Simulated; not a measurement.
Species: Np+. Configuration: [Hg] 5f4 6p5.75 6d1 7s1 6f0.25 (fractional occupations, a model configuration).

Calculated with a radial shooting solver on a logarithmic mesh with Libxc functionals: scalar-relativistic Kohn-Sham, PBEsol, spin-polarised, spherical densities, finite nucleus; open shells are filled with parallel spins first (spin-orbit coupling, left out, can overturn this in heavy ions); Fermi nuclear charge, rms radius 5.7436 fm.

Energy parts (hartree):
part                       energy
total                 -28740.9610
kinetic                33903.1618
electron-nucleus      -72824.7373
Hartree                10654.5418
exchange-correlation    -473.9272

Orbitals (lengths in bohr, moments of r in powers of bohr; r(max) is where P^2 peaks):
orbital,occ.,eigenvalue (hartree),<1/r>,r(max),<r>,<r^2>
1s up,1,-4372.972,124.9,0.007975,0.01344,0.0002542
1s down,1,-4372.972,124.9,0.007975,0.01344,0.0002542
2s up,1,-821.4206,29.46,0.04753,0.05642,0.003791
2s down,1,-821.4192,29.46,0.04753,0.05642,0.003791
2p up,3,-680.5273,24.49,0.04071,0.05270,0.003406
2p down,3,-680.5260,24.49,0.04071,0.05270,0.003406
3s up,1,-208.4046,10.85,0.1346,0.1456,0.02428
3s down,1,-208.3902,10.85,0.1346,0.1456,0.02427
3p up,3,-169.3754,9.456,0.1376,0.1500,0.02612
3p down,3,-169.3604,9.456,0.1376,0.1500,0.02612
3d up,5,-135.9321,8.764,0.1125,0.1365,0.02177
3d down,5,-135.9200,8.764,0.1125,0.1365,0.02177
4s up,1,-53.68887,4.742,0.2995,0.3149,0.1118
4s down,1,-53.67826,4.741,0.2995,0.3149,0.1118
4p up,3,-40.93558,4.162,0.3205,0.3395,0.1308
4p down,3,-40.92622,4.162,0.3206,0.3395,0.1308
4d up,5,-28.25371,3.760,0.3235,0.3521,0.1426
4d down,5,-28.24342,3.760,0.3235,0.3521,0.1425
4f up,7,-14.88127,3.418,0.2803,0.3474,0.1412
4f down,7,-14.86618,3.418,0.2803,0.3473,0.1410
5s up,1,-12.26985,2.145,0.6208,0.6535,0.4771
5s down,1,-12.22047,2.150,0.6203,0.6524,0.4755
5p up,3,-8.30494,1.848,0.6904,0.7362,0.6081
5p down,3,-8.24062,1.853,0.6894,0.7345,0.6053
5d up,5,-4.17209,1.535,0.7798,0.8628,0.8450
5d down,5,-4.09123,1.541,0.7777,0.8601,0.8400
6s up,1,-2.16605,0.9208,1.316,1.433,2.293
6s down,1,-2.06888,0.9179,1.317,1.436,2.304
6p up,3,-1.20646,0.7321,1.572,1.765,3.503
6p down,2.75,-1.11778,0.7280,1.576,1.772,3.532
5f up,4,-0.48718,0.9712,1.020,1.375,2.326
7s up,1,-0.40676,0.3554,3.176,3.532,13.92
5f down,0,-0.39272,0.9687,1.015,1.386,2.377
6d up,1,-0.36547,0.4591,2.256,2.764,8.803
7s down,0,-0.33667,0.3495,3.229,3.582,14.30
6d down,0,-0.28966,0.4511,2.267,2.813,9.137
6f up,0.25,-0.06657,0.1130,9.966,10.46,123.3

The highest occupied level is 6f up at -1.812 eV. The configuration is held as typed, so some empty levels lie below it. The density falls to 0.001 e/bohr^3 at r = 4.64 bohr. Summed over all electrons, <r^2> = 105.6 bohr^2, which gives a Langevin (diamagnetic) susceptibility term of -83.6 x 10^-6 cm^3/mol. The spin density at the nucleus is 202.2 e/bohr^3 (1s 0.3, 2s -1.3, 3s -8.3, 4s 7.9, 5s -37.7, 6s 13.9, 7s 227.5).

Run on one thread of a shared host, so times are rough (Arm Neoverse N1): 0.52 s of CPU time, 0.52 s wall, 17 iterations on 2398 mesh points.
